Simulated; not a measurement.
cis-PdBr2(CNMe)2 (C4H6Br2N2Pd). Charge 0, multiplicity 1. Geometry PBE0-D4/def2-SVP, that of the neutral singlet.

```tsv
atom	x (Å)	y (Å)	z (Å)
Pd1	1.292	0.803	0.707
Br2	3.574	1.244	-0.054
Br3	1.558	1.943	2.855
C4	-0.494	0.497	1.373
N5	-1.553	0.349	1.830
C6	-2.775	0.259	2.520
H7	-2.692	0.793	3.477
H8	-3.021	-0.794	2.713
H9	-3.579	0.711	1.921
C10	1.161	-0.080	-1.004
N11	1.149	-0.598	-2.046
C12	1.311	-1.169	-3.320
H13	2.326	-0.957	-3.686
H14	0.577	-0.744	-4.020
H15	1.165	-2.257	-3.266
```

In the def2 sets Pd takes a core potential; there is no spin–orbit coupling.

(1) Estimate the orbital energies around the gap (eV) with PBE-D4/def2-TZVP, r2SCAN-D4/def2-TZVP, PBE0-D4/def2-TZVP.

Results:

(1) 
```
orbital  PBE-D4/def2-TZVP  r2SCAN-D4/def2-TZVP  PBE0-D4/def2-TZVP
 HOMO−5             -7.17                -7.47              -8.42
 HOMO−4             -6.30                -6.59              -7.73
 HOMO−3             -5.71                -5.99              -6.89
 HOMO−2             -5.49                -5.77              -6.67
 HOMO−1             -5.33                -5.61              -6.49
   HOMO             -5.31                -5.59              -6.45
   LUMO             -2.69                -2.71              -1.81
 LUMO+1             -1.99                -1.87              -1.19
 LUMO+2             -1.29                -1.09              -0.35
 LUMO+3             -1.16                -0.92              -0.13
 LUMO+4             -1.02                -0.80              -0.02
 LUMO+5             -0.34                 0.42               0.33
 β HOMO             -5.31                -5.59              -6.45
 β LUMO             -2.69                -2.71              -1.81
```

Wall-clock times with 15 atoms in the input: PBE-D4/def2-TZVP single point, 6 s; r2SCAN-D4/def2-TZVP single point, 12 s; PBE0-D4/def2-TZVP single point, 19 s. They ran on 4 threads of AMD EPYC 9R45. Launch command: `dft run in.yaml --threads 4 --pin off --events-out ev --progress --plain --max-ram 8704MiB`. The times give a sense of scale, and aren't a controlled comparison. The hosts were shared, and the program was a development build.
